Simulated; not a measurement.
One change: `C[SiH]([SiH3])[SbH2]` becomes `C[SiH]([SiH3])[NH][AlH2]`.

PBE0-D4/def2-TZVP geometries, multiplicity 1. Each molecule was computed in one conformer, which needn't be the lowest.

Elements past krypton have def2 core potentials.  Spin–orbit coupling is left out; it splits and shifts lone-pair levels of the heavy atoms by tenths of an eV.

```
                                          property  `C[SiH]([SiH3])[SbH2]`
                LUMO energy (PBE0/def2-TZVPP) / eV                   -0.60
size of the dipole moment (ωB97M-V/def2-TZVPP) / D                    1.13
                 HOMO energy (PBE/def2-TZVPP) / eV                   -5.94
  size of the dipole moment (B3LYP/def2-TZVPP) / D                    1.16
                 LUMO energy (PBE/def2-TZVPP) / eV                   -1.32
                HOMO energy (PBE0/def2-TZVPP) / eV                   -6.86
```

(1) Give the same properties after the change, and the shifts. (An estimate is asked.)

## Answers

(1) Computed: 
| property | `C[SiH]([SiH3])[NH][AlH2]` | shift |
| --- | --- | --- |
| LUMO energy (PBE0/def2-TZVPP) / eV | -0.95 | -0.35 |
| size of the dipole moment (ωB97M-V/def2-TZVPP) / D | 1.25 | 0.12 |
| HOMO energy (PBE/def2-TZVPP) / eV | -6.08 | -0.14 |
| size of the dipole moment (B3LYP/def2-TZVPP) / D | 1.23 | 0.07 |
| LUMO energy (PBE/def2-TZVPP) / eV | -1.71 | -0.39 |
| HOMO energy (PBE0/def2-TZVPP) / eV | -7.21 | -0.35 |

Dipoles are sizes alone; their direction can turn.

B3LYP here is the variant with VWN-RPA as its local correlation; programs differ in this.

Positive LUMOs are unbound, so they and the gaps depend on the basis.

Wall-clock times of runs on species here (13 to 15 atoms): PBE0-D4/def2-TZVPP single point (2 runs), 1.9 to 8 s each on 2 to 4 threads, plus one NVIDIA H100 GPU for one of the runs; PBE0-D4/def2-TZVP vibrational analysis, 5.2 min on 4 threads. They ran on AMD EPYC 7R13 or Arm Neoverse N1 (where recorded). Some hosts and some GPUs were shared with other jobs. The program was a development build.
